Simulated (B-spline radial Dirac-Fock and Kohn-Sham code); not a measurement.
# Auger decay of the 3s hole in Rf⁶⁺

System: rutherfordium as Rf⁶⁺, [Rn] 5f12 (tabulated as the ground configuration, which this calculation does not bear out).

Model: one-electron (LDA, Dirac) transition rates at Dirac-Fock energies. Program: a B-spline atomic structure program. Kinetic energies are configuration averages from the vacuum level; the two-hole energies are estimated from single-hole states.

```csv
transition,kinetic energy (eV),width (meV),share (%)
M1-M2O3,10.98,419,2.1
M1-M2O4,150.5,254,1.3
M1-M2O5,169.9,313,1.6
M1-M3N3,434.7,477,2.4
M1-M4N1,437.6,569,2.8
M1-M5N1,750.7,751,3.7
M1-M3N5,852.6,575,2.8
M1-M4N3,1134.5,272,1.3
M1-M3N6,–,4250,21.1
M1-M3N7,–,4960,24.6
M1-M5N3,1448.0,284,1.4
M1-M4N4,1471.6,179,0.9
M1-M3O1,1489.0,230,1.1
M1-M4N5,1553.2,196,1.0
M1-M3O2,1582.6,251,1.2
M1-M5N4,1782.3,234,1.2
M1-M5N5,1867.8,300,1.5
M1-M4N6,–,211,1.0
M1-M4N7,–,213,1.1
M1-M3O6,2030.9,408,2.0
M1-M3O7,2034.5,465,2.3
M1-M5N6,–,277,1.4
M1-M5N7,–,382,1.9
M1-N1N5,4623.8,219,1.1
```

A dash stands for an energy that rests on an unreliable hole state.

Coster-Kronig rates are the weakest part of this model and often come out 1.5 to 2.5 times too large. The listed channels hold 83 % of the non-radiative rate. Summed by principal shells, of 20.2 eV in all: MMN 71.4 %, MMO 16.8 %, MNN 6.8 %, MNO 2.4 %, MMP 2.1 %, MNP 0.3 %.
